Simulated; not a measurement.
Reactions of CH₇FOSi₂ (`O[SiH](F)C[SiH3]`).

Calculated with an electronic-structure code (gas phase, PBE0-D4/def2-TZVP geometries, no zero-point term in ΔE). CBS: MP2 limit from def2 TZ/QZ plus the TZ coupled-cluster correction, frozen cores. This one scheme is used for every species. def2 core potentials past Kr. For Ge, Mo, Se, Sn outer-core shells are correlated without core-valence functions, which leaves a few kJ/mol of doubt a bond. Scalar relativity is left out up to krypton. One conformer a species, not always the lowest.

```csv
reaction,CCSD/CBS(def2) (kJ/mol),CCSD(T)/CBS(def2) (kJ/mol)
`O[SiH](F)C[SiH3]` → `C[SiH3]` + `O[Si]F`,149,150
`O[SiH](F)C[SiH3]` + H₂Se → `O[SiH](F)[SeH]` + `C[SiH3]`,-55,-56
`O[SiH](F)C[SiH3]` → `C[SiH2][SiH](O)F`,26,26
`O[SiH](F)C[SiH3]` → `C[SiH](O)F` + `[SiH2]`,233,238
`O[SiH](F)C[SiH3]` + `[OH][Sn]([OH])([F])[F]` → `[OH][Sn]([F])([F])[SiH3]` + `OC[SiH](O)F`,89,91
`O[SiH](F)C[SiH3]` + `[OH][GeH3]` → `[OH][GeH2][CH2][SiH](O)F` + SiH₄,-22,-24
`O[SiH](F)C[SiH3]` + SiH₄ → `F[SiH]([SiH3])C[SiH3]` + H₂O,123,119
`O[SiH](F)C[SiH3]` + `[OH][Mo]([Cl])([Cl])([Cl])([Cl])[Cl]` → `F[SiH](Cl)C[SiH3]` + `[OH][Mo]([OH])([Cl])([Cl])([Cl])[Cl]`,-6,0
`O[SiH](F)C[SiH3]` → `FC[SiH2]O[SiH3]`,176,178
`O[SiH](F)C[SiH3]` + `O[SiH2][SiH3]` → `[SiH3]O[SiH2][SiH3]` + `C[SiH](O)F`,-107,-103
```

Largest T1 diagnostic: 0.028, for `[OH][Mo]([Cl])([Cl])([Cl])([Cl])[Cl]`, so its coupled-cluster energy is less sure.

Wall times of runs on species here: PBE0-D4/def2-TZVP vibrational analysis (17 runs), 0.8 s to 4.6 min each. They ran on 2 to 4 threads of various AMD EPYC, Arm Neoverse and Intel Xeon processors (where recorded), plus one NVIDIA H100 GPU for 2 of the runs. Some shared hosts and GPUs; development build.
